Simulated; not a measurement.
Reactions of C6H7N, SMILES `N#CC1C=CCC1`.

Gas-phase electronic energies from the program, PBE0-D4/def2-TZVP geometries. CCSD(T)/CBS is the MP2 limit (def2-TZVPP, def2-QZVPP) plus CCSD(T) − MP2 in def2-TZVPP, frozen cores. This one scheme is used for every species, atoms too. No spin–orbit coupling; open shells (•) take unrestricted orbitals. Spin–orbit coupling would lower the free atoms: a little for C. def2 core potentials past Kr. For Sn outer-core shells are correlated without core-valence functions, so the limit isn't a true one: a few kJ/mol of doubt a bond, and 10 to 20 or more in all where bonds break to atoms. One conformer a species, not always the lowest.

(1) Order these by ΔE at CCSD(T)/CBS, lowest first. (Estimate.)
A. `N#CC1C=CCC1` → `C=C1CC(C#N)C1`
B. `N#CC1C=CCC1` → 6 C• + 7 H• + N•
C. `N#CC1C=CCC1` → `Cc1cccnc1`
D. `N#CC1C=CCC1` + `CC[SiH3]` → `CC[SiH2]C#N` + `C1=CCCC1`
E. `N#CC1C=CCC1` + H₂ → `C1=CCCC1` + `C#N`
F. `N#CC1C=CCC1` → `N#CC1=CCCC1`
G. `N#CC1C=CCC1` + H–F → `FC1C=CCC1` + `C#N`
H. `N#CC1C=CCC1` + `[SnH4]` → `N#[C][SnH3]` + `C1=CCCC1`

Largest T1 diagnostic: 0.014, for `N#[C][SnH3]`.

Results:

(1) C (-66.9 kJ/mol), D (-52.8 kJ/mol), H (-36.5 kJ/mol), E (-23.8 kJ/mol), F (-12.1 kJ/mol), G (+64.0 kJ/mol), A (+87.0 kJ/mol), B (+6338.3 kJ/mol).

Wall-clock times of runs on species here: PBE0-D4/def2-TZVP vibrational analysis (13 runs), 0.15 s to 7.9 min each. They ran on 2 to 4 threads of various AMD EPYC and Arm Neoverse processors (where recorded), plus one NVIDIA H100 GPU for 4 of the runs. Some shared hosts and GPUs; development build.
